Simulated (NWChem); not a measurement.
Program: NWChem. System: C₂H₄ClFOSi, charge 0, spin multiplicity 1, at a geometry optimised with B3LYP/def2-SVP. The structure started from a generated list of species. Level: PBE/def2-SVP.

Input file:

```
start mol
memory heap 200 mb stack 800 mb global 1000 mb
geometry units angstroms nocenter noautoz noautosym
  O     -2.631058     0.611915    -0.556951
  C     -1.715737    -0.146859    -0.381814
  C     -0.739491    -0.053153     0.764363
  F     -1.119976     0.919034     1.672255
  Si     1.047865     0.423003     0.232626
  Cl     1.793665    -1.063048    -1.017680
  H     -1.495337    -0.996576    -1.081572
  H     -0.702311    -1.040112     1.267835
  H      1.017495     1.716557    -0.491356
  H      1.877357     0.503350     1.458907
end
basis spherical
  * library def2-svp
end
dft
  xc xpbe96 cpbe96
  semidirect memsize 60000000 filesize 0
  iterations 100
end
task dft energy
```

Part of the output:

```
             Northwest Computational Chemistry Package (NWChem) 7.3.0
             --------------------------------------------------------

                                NWChem Input Module
                                -------------------

 Scaling coordinates for geometry "geometry" by  1.889725989
 (inverse scale =  0.529177249)

                             Geometry "geometry" -> ""
                             -------------------------

 Output coordinates in angstroms (scale by  1.889725989 to convert to a.u.)

  No.       Tag          Charge          X              Y              Z
 ---- ---------------- ---------- -------------- -------------- --------------
    1 O                    8.0000    -2.63105800     0.61191500    -0.55695100
    2 C                    6.0000    -1.71573700    -0.14685900    -0.38181400
    3 C                    6.0000    -0.73949100    -0.05315300     0.76436300
    4 F                    9.0000    -1.11997600     0.91903400     1.67225500
    5 Si                  14.0000     1.04786500     0.42300300     0.23262600
    6 Cl                  17.0000     1.79366500    -1.06304800    -1.01768000
    7 H                    1.0000    -1.49533700    -0.99657600    -1.08157200
    8 H                    1.0000    -0.70231100    -1.04011200     1.26783500
    9 H                    1.0000     1.01749500     1.71655700    -0.49135600
   10 H                    1.0000     1.87735700     0.50335000     1.45890700

 Effective nuclear repulsion energy (a.u.)     348.2410938074

            Nuclear Dipole moment (a.u.)
            ----------------------------
        X                 Y               Z
 ---------------- ---------------- ----------------
     0.0000056692    -0.0000018897    -0.0000018897


 Summary of "ao basis" -> "" (spherical)
 ------------------------------------------------------------------------------
       Tag                 Description            Shells   Functions and Types
 ---------------- ------------------------------  ------  ---------------------
 *                          def2-svp                  on all atoms
[...]
 Vector   32  Occ=2.000000D+00  E=-2.210495D-01
              MO Center= -2.0D+00,  2.6D-01, -3.9D-01, r^2= 2.3D+00
   Bfn.  Coefficient  Atom+Function         Bfn.  Coefficient  Atom+Function
  ----- ------------  ---------------      ----- ------------  ---------------
     6      0.469838   1 O  pz                9      0.334883   1 O  pz
     5      0.267459   1 O  py               93      0.249555   7 H  s
    31     -0.225606   3 C  s                94      0.216998   7 H  s
    32      0.201675   3 C  px                8      0.184518   1 O  py
    34      0.158828   3 C  pz               35      0.147385   3 C  px

 Vector   33  Occ=0.000000D+00  E=-8.135986D-02
              MO Center= -1.5D+00,  1.3D-01, -2.2D-01, r^2= 3.1D+00
   Bfn.  Coefficient  Atom+Function         Bfn.  Coefficient  Atom+Function
  ----- ------------  ---------------      ----- ------------  ---------------
    21      0.299609   2 C  px               69     -0.297769   5 Si pz
    19      0.295854   2 C  py               22      0.284171   2 C  py
    18      0.279658   2 C  px               20     -0.270843   2 C  pz
    59     -0.262177   5 Si s                 5     -0.250436   1 O  py
     8     -0.243724   1 O  py                6      0.236575   1 O  pz

 Vector   34  Occ=0.000000D+00  E=-3.813495D-02
              MO Center=  7.4D-01,  2.5D-01,  2.0D-01, r^2= 4.1D+00
   Bfn.  Coefficient  Atom+Function         Bfn.  Coefficient  Atom+Function
  ----- ------------  ---------------      ----- ------------  ---------------
    67      0.548742   5 Si px               68     -0.508970   5 Si py
    69     -0.423468   5 Si pz               78     -0.416757   6 Cl s
    86     -0.375994   6 Cl py               59      0.333668   5 Si s
    87     -0.321772   6 Cl pz               31      0.243265   3 C  s
    45      0.211912   4 F  s                65     -0.209255   5 Si py

 Vector   35  Occ=0.000000D+00  E= 1.082514D-03
              MO Center=  9.9D-01,  2.2D-01,  2.2D-01, r^2= 4.0D+00
   Bfn.  Coefficient  Atom+Function         Bfn.  Coefficient  Atom+Function
  ----- ------------  ---------------      ----- ------------  ---------------
    31      1.380999   3 C  s                67      1.108200   5 Si px
    68      0.817152   5 Si py              109     -0.567160  10 H  s
    99     -0.469267   8 H  s               104     -0.413152   9 H  s
    35      0.372119   3 C  px               17     -0.328149   2 C  s
    85     -0.307609   6 Cl px               60     -0.291633   5 Si s

 center of mass
 --------------
 x =  -0.00124386 y =  -0.00460588 z =  -0.00695641

 moments of inertia (a.u.)
 ------------------
         649.693174133491         325.455557188964         232.433598185501
         325.455557188964        1559.754705913224        -229.126650177589
         232.433598185501        -229.126650177589        1425.487786787822

     Multipole analysis of the density
     ---------------------------------

     L   x y z        total         alpha         beta         nuclear
     -   - - -        -----         -----         ----         -------
     0   0 0 0     -0.000000    -32.000000    -32.000000     64.000000

     1   1 0 0      0.730358      0.365176      0.365176      0.000006
     1   0 1 0     -0.495090     -0.247544     -0.247544     -0.000002
     1   0 0 1      0.219367      0.109684      0.109684     -0.000002

     2   2 0 0    -41.560436   -315.333676   -315.333676    589.106917
     2   1 1 0      4.196681     76.542351     76.542351   -148.888020
     2   1 0 1      0.280894     52.361570     52.361570   -104.442246
     2   0 2 0    -36.120440    -85.436675    -85.436675    134.752909
     2   0 1 1     -1.097334    -55.216256    -55.216256    109.335178
     2   0 0 2    -37.000558   -117.670107   -117.670107    198.339656

 Task  times  cpu:       12.6s     wall:       12.6s

 Total times  cpu:       12.6s     wall:       12.6s
```
